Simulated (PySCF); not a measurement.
Method: B3LYP-D3(BJ)/def2-TZVP // r2SCAN-D4/def2-SVP in PySCF. Gas-phase values, no solvent. One relaxed conformer stands for a flexible species; it need not be the lowest. B3LYP has the VWN-RPA correlation part, as in Gaussian. 

Reference species: [Sc(H2O)6]3+ (charge +3, multiplicity 1).

```yaml
HOMO–LUMO gap: 7.97 eV
mean_distance_from_the_central_atom_to_its_bonded_neighbours: 2.130 Å
```

Changed species: [Rh(H2O)6]3+ (M = Rh, multiplicity 1; the reference has M = Sc, multiplicity 1).

Q: Predict the effect on the HOMO–LUMO gap and mean distance from the central atom to its bonded neighbours.

A: the HOMO–LUMO gap decreases by 2.83 eV, to 5.14 eV; the mean distance from the central atom to its bonded neighbours falls by 0.084 Å, to 2.046 Å.
